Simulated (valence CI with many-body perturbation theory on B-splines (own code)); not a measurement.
E1 transitions of Ra55+

Calculated by valence CI with perturbative core correlation (CI+MBPT): five valence electrons over a frozen Dirac-Fock core [Ar] 3d10, a basis of 9 s, 9 p, 8 d, 6 f, 3 g, 1 h functions for each j, with the one-electron correlation potential Σ1, the two-electron term Σ2, the three-electron term Σ3, Breit, model QED; selected CI, second order for the rest (own B-spline code, finite nucleus).

The last digits are not significant, and no measured levels were compared; by estimate large intervals hold to a few tenths of a per cent, small ones and those within an open d or f shell to about a per cent. Among the levels kept, up to 350 cm⁻¹ of a level comes from second order outside the variational space, and about a tenth of that is noise between levels of different J, which matters for small intervals.

Lines 101 to 150 of 199 in falling wavelength, among levels below 5531.7 × 10³ cm⁻¹, chosen from the strongest by gf and those to the six lowest levels. Wavelengths and rates use the calculated energies. Electric multipoles are in the length gauge, E1 and E2 with the static RPA response of the core. Weak lines are less certain than strong ones. Lines between different terms over intervals too small for the method are left out, as are lines whose strength nearly cancels. The highest levels of a list are the least certain.

Levels are named by their leading jj configuration (3d3/2^4 stands for four electrons in 3d with j = 3/2), which in mixed levels can hold well under half, so a name can repeat and another be missing. Letters in brackets count levels of one name in rising energy.

```
λ vac (nm)                               Upper                               Lower   A (s⁻¹)  S (a.u.) with core polarisation  S without
     5.725  (4s^2 4p1/2 4p3/2 4d3/2) J=3/2 [b]          (4s^2 4p1/2 4p3/2^2) J=1/2  4.24e+09                         1.57e-03   1.65e-03
     5.696  (4s^2 4p1/2 4p3/2 4d3/2) J=1/2 [b]          (4s^2 4p1/2 4p3/2^2) J=1/2  1.16e+09                         2.12e-04   2.17e-04
     5.626  (4s 4p1/2^2 4p3/2 4d3/2) J=3/2 [b]          (4s 4p1/2^2 4p3/2^2) J=5/2  1.50e+10                         5.26e-03   5.51e-03
     5.591                (4s^2 4p3/2^3) J=3/2          (4s^2 4p1/2^2 4d5/2) J=5/2  3.73e+06                         1.29e-06   1.35e-06
     5.561  (4s^2 4p1/2 4p3/2 4d3/2) J=5/2 [b]          (4s^2 4p1/2 4p3/2^2) J=5/2  5.05e+09                         2.57e-03   2.70e-03
     5.500  (4s^2 4p1/2 4p3/2 4d3/2) J=3/2 [b]          (4s^2 4p1/2 4p3/2^2) J=5/2  4.22e+09                         1.38e-03   1.43e-03
     5.489          (4s^2 4p1/2^2 4f5/2) J=5/2          (4s^2 4p1/2^2 4d5/2) J=5/2  1.53e+10                         7.49e-03   7.81e-03
     5.423  (4s 4p1/2^2 4p3/2 4d3/2) J=5/2 [b]          (4s 4p1/2^2 4p3/2^2) J=5/2  7.69e+09                         3.63e-03   3.80e-03
     5.395  (4s^2 4p1/2 4p3/2 4d3/2) J=5/2 [b]          (4s^2 4p1/2 4p3/2^2) J=3/2  3.23e+08                         1.50e-04   1.56e-04
     5.340          (4s^2 4p1/2 4d3/2^2) J=1/2  (4s^2 4p1/2 4p3/2 4d3/2) J=3/2 [a]  2.55e+10                         3.84e-03   4.01e-03
     5.338  (4s^2 4p1/2 4p3/2 4d3/2) J=3/2 [b]          (4s^2 4p1/2 4p3/2^2) J=3/2  1.15e+09                         3.45e-04   3.57e-04
     5.312  (4s^2 4p1/2 4p3/2 4d3/2) J=1/2 [b]          (4s^2 4p1/2 4p3/2^2) J=3/2  2.87e+10                         4.25e-03   4.45e-03
     5.216          (4s^2 4p1/2 4d3/2^2) J=3/2  (4s^2 4p1/2 4p3/2 4d3/2) J=1/2 [a]  9.45e+09                         2.65e-03   2.77e-03
     5.087          (4s^2 4p1/2^2 4f7/2) J=7/2          (4s^2 4p1/2^2 4d5/2) J=5/2  2.96e+11                         1.54e-01   1.60e-01
     5.029  (4s^2 4p1/2 4p3/2 4d5/2) J=3/2 [a]          (4s^2 4p1/2 4p3/2^2) J=1/2  3.58e+09                         8.98e-04   9.38e-04
     5.016  (4s^2 4p1/2 4p3/2 4d5/2) J=7/2 [a]          (4s^2 4p1/2 4p3/2^2) J=5/2  1.58e+09                         7.89e-04   8.24e-04
     4.978  (4s 4p1/2^2 4p3/2 4d5/2) J=3/2 [a]          (4s 4p1/2^2 4p3/2^2) J=3/2  1.80e+11                         4.39e-02   4.59e-02
     4.939  (4s 4p1/2^2 4p3/2 4d5/2) J=3/2 [a]          (4s 4p1/2^2 4p3/2^2) J=1/2  5.08e+10                         1.21e-02   1.26e-02
     4.855  (4s^2 4p1/2 4p3/2 4d5/2) J=3/2 [a]          (4s^2 4p1/2 4p3/2^2) J=5/2  4.01e+10                         9.05e-03   9.48e-03
     4.806  (4s^2 4p1/2 4p3/2 4d5/2) J=5/2 [a]          (4s^2 4p1/2 4p3/2^2) J=5/2  2.46e+11                         8.07e-02   8.45e-02
     4.727  (4s^2 4p1/2 4p3/2 4d5/2) J=3/2 [a]          (4s^2 4p1/2 4p3/2^2) J=3/2  3.37e+11                         7.02e-02   7.35e-02
     4.716  (4s 4p1/2^2 4p3/2 4d5/2) J=5/2 [a]          (4s 4p1/2^2 4p3/2^2) J=5/2  3.76e+11                         1.17e-01   1.22e-01
     4.716      (4s 4p1/2^2 4p3/2 4d5/2) J=1/2          (4s 4p1/2^2 4p3/2^2) J=3/2  5.71e+10                         5.91e-03   6.19e-03
     4.686          (4s^2 4p1/2^2 4d5/2) J=5/2          (4s^2 4p1/2^2 4p3/2) J=3/2  5.27e+11                         1.60e-01   1.68e-01
     4.682  (4s^2 4p1/2 4p3/2 4d5/2) J=5/2 [a]          (4s^2 4p1/2 4p3/2^2) J=3/2  9.73e+10                         2.96e-02   3.09e-02
     4.680      (4s 4p1/2^2 4p3/2 4d5/2) J=1/2          (4s 4p1/2^2 4p3/2^2) J=1/2  6.36e+11                         6.43e-02   6.74e-02
     4.656  (4s 4p1/2^2 4p3/2 4d5/2) J=3/2 [b]          (4s 4p1/2^2 4p3/2^2) J=3/2  7.88e+10                         1.57e-02   1.64e-02
     4.641  (4s^2 4p1/2 4p3/2 4d5/2) J=3/2 [b]          (4s^2 4p1/2 4p3/2^2) J=1/2  5.82e+11                         1.15e-01   1.20e-01
     4.622  (4s 4p1/2^2 4p3/2 4d5/2) J=3/2 [b]          (4s 4p1/2^2 4p3/2^2) J=1/2  4.82e+11                         9.40e-02   9.83e-02
     4.608      (4s^2 4p1/2 4p3/2 4d5/2) J=1/2          (4s^2 4p1/2 4p3/2^2) J=1/2  7.97e+11                         7.70e-02   8.06e-02
     4.604  (4s 4p1/2^2 4p3/2 4d5/2) J=5/2 [b]          (4s 4p1/2^2 4p3/2^2) J=3/2  9.89e+11                         2.86e-01   2.99e-01
     4.596  (4s 4p1/2^2 4p3/2 4d5/2) J=7/2 [a]          (4s 4p1/2^2 4p3/2^2) J=5/2  5.96e+11                         2.28e-01   2.39e-01
     4.582  (4s 4p1/2^2 4p3/2 4d5/2) J=3/2 [a]          (4s 4p1/2^2 4p3/2^2) J=5/2  9.33e+10                         1.77e-02   1.86e-02
     4.568  (4s^2 4p1/2 4p3/2 4d5/2) J=5/2 [b]          (4s^2 4p1/2 4p3/2^2) J=5/2  2.12e+11                         5.98e-02   6.27e-02
     4.547  (4s^2 4p1/2 4p3/2 4d5/2) J=7/2 [b]          (4s^2 4p1/2 4p3/2^2) J=5/2  1.07e+12                         3.96e-01   4.15e-01
     4.492  (4s^2 4p1/2 4p3/2 4d5/2) J=3/2 [b]          (4s^2 4p1/2 4p3/2^2) J=5/2  1.14e+11                         2.03e-02   2.13e-02
     4.455  (4s^2 4p1/2 4p3/2 4d5/2) J=5/2 [b]          (4s^2 4p1/2 4p3/2^2) J=3/2  1.25e+12                         3.28e-01   3.44e-01
     4.450  (4s 4p1/2^2 4p3/2 4d5/2) J=7/2 [b]          (4s 4p1/2^2 4p3/2^2) J=5/2  4.39e+11                         1.53e-01   1.60e-01
     4.408                (4s^2 4p3/2^3) J=3/2          (4s^2 4p1/2^2 4d3/2) J=3/2  2.54e+07                         4.30e-06   4.51e-06
     4.383  (4s^2 4p1/2 4p3/2 4d5/2) J=3/2 [b]          (4s^2 4p1/2 4p3/2^2) J=3/2  4.17e+08                         6.93e-05   7.24e-05
     4.353      (4s^2 4p1/2 4p3/2 4d5/2) J=1/2          (4s^2 4p1/2 4p3/2^2) J=3/2  1.18e+11                         9.64e-03   1.01e-02
     4.344          (4s^2 4p1/2^2 4f5/2) J=5/2          (4s^2 4p1/2^2 4d3/2) J=3/2  4.17e+11                         1.01e-01   1.06e-01
     4.308  (4s 4p1/2^2 4p3/2 4d5/2) J=3/2 [b]          (4s 4p1/2^2 4p3/2^2) J=5/2  4.18e+10                         6.60e-03   6.92e-03
     4.263  (4s 4p1/2^2 4p3/2 4d5/2) J=5/2 [b]          (4s 4p1/2^2 4p3/2^2) J=5/2  5.84e+10                         1.34e-02   1.41e-02
     4.013  (4s 4p1/2^2 4p3/2 4d3/2) J=5/2 [a]          (4s^2 4p1/2^2 4d5/2) J=5/2  3.38e+08                         6.46e-05   6.80e-05
     4.002  (4s 4p1/2^2 4p3/2 4d3/2) J=3/2 [a]          (4s^2 4p1/2^2 4d5/2) J=5/2  1.54e+08                         1.95e-05   2.03e-05
     3.925      (4s 4p1/2^2 4p3/2 4d3/2) J=7/2          (4s^2 4p1/2^2 4d5/2) J=5/2  3.80e+10                         9.08e-03   9.52e-03
     3.786  (4s 4p1/2^2 4p3/2 4d3/2) J=3/2 [b]          (4s^2 4p1/2^2 4d5/2) J=5/2  6.76e+09                         7.24e-04   7.61e-04
     3.693  (4s 4p1/2^2 4p3/2 4d3/2) J=5/2 [b]          (4s^2 4p1/2^2 4d5/2) J=5/2  3.95e+09                         5.89e-04   6.22e-04
     3.418        (4s 4p1/2 4p3/2^3) J=3/2 [a]          (4s^2 4p1/2 4p3/2^2) J=1/2  3.31e+10                         2.61e-03   2.74e-03
```

The run behind this needed 3.7 min of wall time on one thread of Arm Neoverse V1. The host was shared with other jobs, which can slow a run.
